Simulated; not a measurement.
Reactions of C3H8SeSi, SMILES `C=C[Se][SiH2]C`.

Isolated molecules relaxed with PBE0-D4/def2-TZVP; ΔE leaves out vibrations. CCSD(T)/CBS adds triple-zeta CCSD(T) − MP2 to the extrapolated MP2 energy (def2 sets, frozen cores). This one scheme is used for every species. For Br, Se outer-core shells are correlated without core-valence functions, which leaves a few kJ/mol of doubt a bond. Scalar relativity is left out up to krypton. Each species was taken in one conformer, which may not be the lowest. Close contacts that the SMILES don't draw, and that count in the energies: O···B 1.75 Å in `BC(C)=O`.

Question: Order these by ΔE at CCSD(T)/CBS, lowest first. (Estimate.)
A. `C=C[Se][SiH2]C` + `O=C[SiH2]Br` → `C[SiH2][Se]C=O` + `C=C[SiH2]Br`
B. `C=C[Se][SiH2]C` + `BBN` → `C[SiH2]BN` + `B[Se]C=C`
C. `C=C[Se][SiH2]C` + `BC(C)=O` → `B[Se][SiH2]C` + `C=CC(C)=O`
D. `C=C[Se][SiH2]C` + `C=CCCC` → `C=CC[Se]C=C` + `CC[SiH2]C`
E. `C=C[Se][SiH2]C` + `CCBS` → `C[SiH2]BS` + `C=C[Se]CC`
F. `C=C[Se][SiH2]C` + `N=CB(O)Cl` → `C[SiH2]B(O)Cl` + `C=C[Se]C=N`

Answer: C (-31.3 kcal/mol), A (-15.3 kcal/mol), B (-10.0 kcal/mol), D (+16.1 kcal/mol), E (+25.3 kcal/mol), F (+27.8 kcal/mol).

Largest T1 diagnostic: 0.017, for `BC(C)=O`.

Wall times of runs on species here: PBE0-D4/def2-TZVP vibrational analysis (11 runs), 49 s to 4.3 min each. They ran on 2 to 4 threads of various AMD EPYC, Arm Neoverse and Intel Xeon processors (where recorded). Some shared hosts; development build.
